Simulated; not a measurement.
Gas-phase electronic energies from the program, PBE0-D4/def2-TZVP geometries. CBS: MP2 limit from def2 TZ/QZ plus the TZ coupled-cluster correction, frozen cores. Functionals use def2-TZVPP. B3LYP here is the variant with VWN-RPA as its local correlation; programs differ in this. For Br outer-core shells are correlated without core-valence functions, which leaves a few kJ/mol of doubt a bond. Scalar relativity is left out up to krypton. Each species was taken in one conformer, which may not be the lowest.

`C[SiH2]BBr` + `Cl[SiH]1CO1` → `C[SiH2]BCl` + `Br[SiH]1CO1`  (redistribution)

**Question.** Is it downhill or uphill in electronic energy at CCSD(T)/CBS, and by how much? (Best estimate.)

**Answer.** The calculation gave: Nearly level: ΔE = 0.00 eV.

**Question.** What do these levels give: r2SCAN-D4, PBE0-D4, B3LYP-D4, ωB97X-V, ωB97M-V, PBE0, B3LYP, HF/def2-TZVPP, SCS-MP2/def2-TZVPP, HF/def2-QZVPP, MP2/def2-QZVPP, HF/CBS(def2)? (Estimate.)

**Answer.** The calculation gave: r2SCAN-D4 -0.02, PBE0-D4 -0.03, B3LYP-D4 -0.03, ωB97X-V -0.02, ωB97M-V -0.03, PBE0 -0.03, B3LYP -0.03, HF/def2-TZVPP -0.02, SCS-MP2/def2-TZVPP 0.00, HF/def2-QZVPP -0.02, MP2/def2-QZVPP 0.00, HF/CBS(def2) -0.02 eV.

Largest T1 diagnostic among the species: 0.013.

Wall-clock times of runs on species here (7 to 10 atoms): PBE0-D4/def2-TZVPP single point (4 runs), 2.4 to 3.1 s each on 2 to 4 threads; PBE0-D4/def2-TZVP vibrational analysis (3 runs), 98 s to 1.7 min each on 2 threads. They ran on various AMD EPYC, Arm Neoverse and Intel Xeon processors. The hosts were shared, so the times are rough. The program was a development build.
